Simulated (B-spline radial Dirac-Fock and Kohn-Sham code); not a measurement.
These are calculated numbers from a radial B-spline solver; the model is relativistic Hartree-Fock (Dirac-Fock) wave functions, averaged over the configuration.

**Question.** This computed X-ray form factor belongs to an atom or ion in its tabulated ground configuration. Which?

| sin θ/λ (Å⁻¹) | f₀ |
| --- | --- |
| 0.12 | 51.612 |
| 0.15 | 51.396 |
| 0.18 | 51.134 |
| 0.45 | 46.927 |
| 0.64 | 42.499 |
| 0.77 | 39.125 |
| 0.93 | 34.906 |
| 1.61 | 21.057 |
| 2.78 | 12.867 |

**Answer.** Ac³⁷⁺, with 52 electrons in [Kr] 4d10 4f6. f₀ tends to the number of electrons as s goes to zero, which the first rows give only roughly, and the rate of fall reflects the nuclear charge, 89.

**Question.** This computed X-ray form factor belongs to an atom or ion in its tabulated ground configuration. Which?

| sin θ/λ (Å⁻¹) | f₀ |
| --- | --- |
| 0.08 | 11.684 |
| 0.15 | 10.989 |
| 0.36 | 8.414 |
| 0.44 | 7.612 |
| 0.55 | 6.648 |
| 0.69 | 5.539 |
| 0.86 | 4.345 |
| 1.34 | 2.259 |
| 2.61 | 1.145 |

**Answer.** S⁴⁺, with 12 electrons in [Ne] 3s2. f₀ tends to the number of electrons as s goes to zero, which the first rows give only roughly, and the rate of fall reflects the nuclear charge, 16.

**Question.** This computed X-ray form factor belongs to an atom or ion in its tabulated ground configuration. Which?

| sin θ/λ (Å⁻¹) | f₀ |
| --- | --- |
| 0.08 | 29.114 |
| 0.09 | 28.894 |
| 0.18 | 26.272 |
| 0.68 | 12.106 |
| 0.84 | 9.621 |
| 1.3 | 6.420 |
| 2.51 | 3.264 |
| 3.13 | 2.256 |
| 7.5 | 0.809 |

**Answer.** Ge²⁺, with 30 electrons in [Ar] 3d10 4s2. f₀ tends to the number of electrons as s goes to zero, which the first rows give only roughly, and the rate of fall reflects the nuclear charge, 32.

**Question.** This computed X-ray form factor belongs to an atom or ion in its tabulated ground configuration. Which?

```
sin θ/λ (Å⁻¹)      f₀
          0.3  11.915
         0.35  11.885
          0.4  11.850
         0.45  11.811
          0.9  11.281
            1  11.127
          1.8   9.623
            2   9.220
          3.5   6.584
```

**Answer.** Ta⁶¹⁺, with 12 electrons in [Ne] 3s2. f₀ tends to the number of electrons as s goes to zero, which the first rows give only roughly, and the rate of fall reflects the nuclear charge, 73.
